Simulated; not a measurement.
Results of a calculation; reference values are marked as such.
Cm, configuration [Rn] 5f7 6d1 7s2.

Code: a radial shooting solver on a logarithmic mesh with Libxc functionals. Model: scalar-relativistic Kohn-Sham, PBEsol, spin-polarised, spherical densities, finite nucleus; open shells are filled with parallel spins first (spin-orbit coupling, left out, can overturn this in heavy ions); Fermi nuclear charge, rms radius 5.8153 fm.

Energy parts (hartree):
| part | energy |
|---|---|
| total | -31192.1264 |
| kinetic | 37319.7365 |
| electron-nucleus | -79541.5298 |
| Hartree | 11532.3200 |
| exchange-correlation | -502.6531 |

Orbitals (lengths in bohr, moments of r in powers of bohr):
| orbital | occ. | eigenvalue (hartree) | <1/r> |
|---|---|---|---|
| 1s up | 1 | -4728.208 | 132.5 |
| 1s down | 1 | -4728.208 | 132.5 |
| 2s up | 1 | -898.9523 | 31.28 |
| 2s down | 1 | -898.9506 | 31.28 |
| 2p up | 3 | -735.8111 | 25.51 |
| 2p down | 3 | -735.8095 | 25.51 |
| 3s up | 1 | -230.1891 | 11.49 |
| 3s down | 1 | -230.1590 | 11.49 |
| 3p up | 3 | -185.3434 | 9.877 |
| 3p down | 3 | -185.3117 | 9.878 |
| 3d up | 5 | -148.8223 | 9.117 |
| 3d down | 5 | -148.7971 | 9.118 |
| 4s up | 1 | -60.18019 | 5.029 |
| 4s down | 1 | -60.15955 | 5.028 |
| 4p up | 3 | -45.54719 | 4.375 |
| 4p down | 3 | -45.52924 | 4.375 |
| 4d up | 5 | -31.66472 | 3.951 |
| 4d down | 5 | -31.64481 | 3.951 |
| 4f up | 7 | -17.27501 | 3.613 |
| 4f down | 7 | -17.24488 | 3.613 |
| 5s up | 1 | -13.74364 | 2.300 |
| 5s down | 1 | -13.64652 | 2.308 |
| 5p up | 3 | -9.12646 | 1.971 |
| 5p down | 3 | -9.00205 | 1.979 |
| 5d up | 5 | -4.49219 | 1.648 |
| 5d down | 5 | -4.34354 | 1.656 |
| 5f up | 7 | -0.30061 | 1.097 |
| 5f down | 0 | -0.15128 | 1.071 |
| 6s up | 1 | -2.10453 | 0.9882 |
| 6s down | 1 | -1.95897 | 0.9772 |
| 6p up | 3 | -0.99301 | 0.7750 |
| 6p down | 3 | -0.88071 | 0.7575 |
| 6d up | 1 | -0.09153 | 0.4301 |
| 6d down | 0 | -0.04546 | 0.3747 |
| 7s up | 1 | -0.17748 | 0.3341 |
| 7s down | 1 | -0.14759 | 0.3145 |

The highest occupied level is 6d up at -2.491 eV. The configuration is held as typed, so some empty levels lie below it. Summed over all electrons, <r^2> = 96.79 bohr^2, which gives a Langevin (diamagnetic) susceptibility term of -76.7 x 10^-6 cm^3/mol. Spin moment in Bohr magnetons: 8. For comparison, the ionisation energy in NIST's Atomic Spectra Database is 5.992 eV (measured). In exact Kohn-Sham theory the highest level is minus the ionisation energy, but local and semilocal functionals leave it too shallow, through self-interaction and a potential that decays too fast; potentials with the right tail come closer.

Cost: the run behind this took 0.32 s on one thread (processor not recorded).
